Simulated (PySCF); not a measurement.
Identify the unknown among the candidates.

All candidates are C6H14S.

| technique | computed result |
| --- | --- |
| 13C NMR | chemical shifts (computed TMS as zero) by class: 51.6 (1 C), 33.1 (1 C), 32.9 (1 C), 27.6 (1 C), 19.2 (1 C), 15.6 (1 C) ppm [GIAO PBE0/pcSseg-1] |
| NMR, other nuclei | isotropic shieldings of nuclei other than C and H, by class: 455 (1 S) ppm [GIAO PBE0/pcSseg-1] |
| Triplet | lowest triplet excitation (Tamm–Dancoff): 4.85 eV [TDA PBE0/def2-SVPD] |
| Polarisability | 95.8 au [PBE0/def2-SVPD] |
| UV, strongest line | among the 6 lowest singlet transitions: S2 at 5.85 eV (212 nm, f = 0.032) [TDDFT PBE0/def2-SVPD] |
| Rotational structure | rotational constants A, B, C: 2.539, 1.505, 1.170 GHz [GFN2-xTB] |

The electronic properties come from PySCF, for the isolated species, density fitting. Levels stand in brackets. The structure is a single GFN2-xTB conformer in the gas phase; no vibrational or solvent corrections. Each NMR value is the plain mean over a class of atoms that symmetry, rotation or inversion makes alike.

Question: Which candidate is it?
A. `CC[C@H](S)C(C)C`
B. `CCC(CC)SC`
C. `CCC[C@H](C)CS`
D. `CCS[C@H](C)CC`

Answer: D. It is `CCS[C@H](C)CC`. Numbering: `[CH3:1][CH2:2][S:3][C@H:4]([CH3:5])[CH2:6][CH3:7]`. Its formula, C6H14S, gives 0 degrees of unsaturation, so no ring and no π bond. 6 carbons fall into 6 classes; from least to most shielded: sp3 carbon bound to sulfur [C4] (51.6 ppm), chain CH2 carbon [C6] (33.1 ppm), sp3 carbon bound to sulfur [C2] (32.9 ppm), methyl carbon [C5] (27.6 ppm), methyl carbon [C1] (19.2 ppm), methyl carbon [C7] (15.6 ppm). The other shieldings belong to: 455 ppm, sulfide sulfur [S3]. The optimised geometry has point group C1 and is an asymmetric top.

The others, at the same levels:
- `CCC[C@H](C)CS` fails: its computed 13C shifts are 44.7 (1 C), 40.0 (1 C), 39.9 (1 C), 26.0 (1 C), 22.0 (1 C), 17.1 (1 C) ppm, rotational constant A is 2.765 GHz (against 2.539 GHz) and smallest rotational constant is 0.844 GHz (against 1.170 GHz).
- `CCC(CC)SC` fails: it has 4 carbon classes against 6; its computed 13C shifts are 56.5 (1 C), 29.1 (2 C), 15.1 (2 C), 8.8 (1 C) ppm, rotational constant A is 2.375 GHz (against 2.539 GHz) and smallest rotational constant is 1.220 GHz (against 1.170 GHz).
- `CC[C@H](S)C(C)C` fails: its computed 13C shifts are 56.0 (1 C), 36.4 (1 C), 30.2 (1 C), 24.1 (1 C), 15.1 (1 C), 14.1 (1 C) ppm, lowest triplet excitation (Tamm–Dancoff) is 5.24 eV (against 4.85 eV) and strongest line among the 6 lowest singlet transitions is S2 at 6.09 eV (204 nm, f = 0.030) (against S2 at 5.85 eV).

Each candidate is one conformer, not necessarily the lowest. Dipoles, sizes and rotational constants follow the conformer. The torsions of the flexible species, by atom-mapped SMILES:
- `[CH3:1][CH2:2][S:3][C@H:4]([CH3:5])[CH2:6][CH3:7]`: C1–C2–S3–C4 -79°, C2–S3–C4–C5 -94°, S3–C4–C6–C7 -67°
- `[CH3:1][CH2:2][CH2:3][C@H:4]([CH3:5])[CH2:6][SH:7]`: C1–C2–C3–C4 -174°, C2–C3–C4–C5 -69°, C3–C4–C6–S7 -63°, H–S7–C6–C4 -62°
- `[CH3:1][CH2:2][CH:3]([CH2:4][CH3:5])[S:6][CH3:7]`: C1–C2–C3–C4 -176°, C2–C3–C4–C5 176°, C2–C3–S6–C7 63°
- `[CH3:1][CH2:2][C@H:3]([SH:4])[CH:5]([CH3:6])[CH3:7]`: C1–C2–C3–S4 -169°, C2–C3–C5–C6 65°, H–S4–C3–C2 -53°

Wall time of the runs with 21 atoms in the input: PBE0/pcSseg-1 NMR shielding (4 runs), 25 to 69 s each; TDDFT PBE0/def2-SVPD (2 runs), 40 to 49 s each. They ran on one thread of various Arm Neoverse and Intel Xeon processors (where recorded). Each time covers all that its run computed. Some hosts were shared with other jobs.
